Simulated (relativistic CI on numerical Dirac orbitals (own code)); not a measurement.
**Cf XXVII: q coefficients and field-shift factors**

Calculated at this level of theory: Dirac-Coulomb-Breit CI, separate exchange-only KLI orbitals for each configuration, derivatives by finite differences, unscaled Slater integrals, QED left out (own radial code, finite nucleus).

CI space (outside the closed core [Kr] 4d10 4f14 5s2): 5p⁶5d⁴, 5p⁶5d³5f, 5p⁵5d⁵, 5p⁶5d²5f², 5p⁶5d²6s². Levels of other configurations are missing.

With x = (α/α₀)² − 1 an excitation energy changes as ω = ω₀ + qx; K = 2q/ω₀ is the relative enhancement. Terms are leading LS components, so labels can repeat. The field-shift factor is F = δν/δ⟨r²⟩ for the transition from the lowest level.

Lowest level 5p⁶5d⁴ ³P0.

| Level | ω₀ (cm⁻¹) | q (cm⁻¹) | K | F (GHz/fm²) |
| --- | --- | --- | --- | --- |
| 5p⁶5d⁴ ⁵D1 | 111039 | 131600 | 2.37 | 19.4 |
| 5p⁶5d⁴ ³F4 | 140820 | 131100 | 1.86 | 20.5 |
| 5p⁶5d⁴ ⁵D2 | 142964 | 138900 | 1.94 | 21.5 |
| 5p⁶5d⁴ ³F3 | 150920 | 136300 | 1.81 | 21.5 |
| 5p⁶5d⁴ ⁵D0 | 241469 | 261300 | 2.16 | 39.4 |
| 5p⁶5d⁴ ⁵D2 | 244014 | 254800 | 2.09 | 38.7 |
| 5p⁶5d⁴ ³H4 | 250719 | 263200 | 2.1 | 39.9 |
| 5p⁶5d⁴ ⁵D3 | 253093 | 262200 | 2.07 | 39.9 |
| 5p⁶5d⁴ ³H5 | 265220 | 260800 | 1.97 | 40.2 |
| 5p⁶5d⁴ ³P1 | 270766 | 264800 | 1.96 | 40.9 |
| 5p⁶5d⁴ ¹I6 | 274068 | 261300 | 1.91 | 40.6 |
| 5p⁶5d⁴ ³F3 | 280195 | 259000 | 1.85 | 40.6 |
| 5p⁶5d⁴ ³G4 | 282946 | 262800 | 1.86 | 41.2 |
| 5p⁶5d⁴ ³F2 | 284134 | 263000 | 1.85 | 41.3 |
| 5p⁶5d⁴ ³F2 | 308515 | 263200 | 1.71 | 42.7 |
| 5p⁶5d⁴ ³F4 | 320571 | 266600 | 1.66 | 43.2 |
| 5p⁶5d⁴ ¹D2 | 344330 | 269800 | 1.57 | 44.7 |
| 5p⁶5d⁴ ³P0 | 373401 | 285700 | 1.53 | 48 |
| 5p⁶5d⁴ ⁵D4 | 382483 | 388700 | 2.03 | 59.6 |
| 5p⁶5d⁴ ³F3 | 383893 | 389900 | 2.03 | 59.8 |
| 5p⁶5d⁴ ³D1 | 393642 | 389500 | 1.98 | 60.2 |
| 5p⁶5d⁴ ³G5 | 399815 | 393700 | 1.97 | 60.8 |
| 5p⁶5d⁴ ³H6 | 403476 | 392700 | 1.95 | 60.8 |

At this charge energies of transitions that change n are usually good to better than 1 %, and those within a shell (Δn = 0) to a few per cent. Terms inside the open d or f shell come out 10 to 20 % too wide with unscaled integrals.
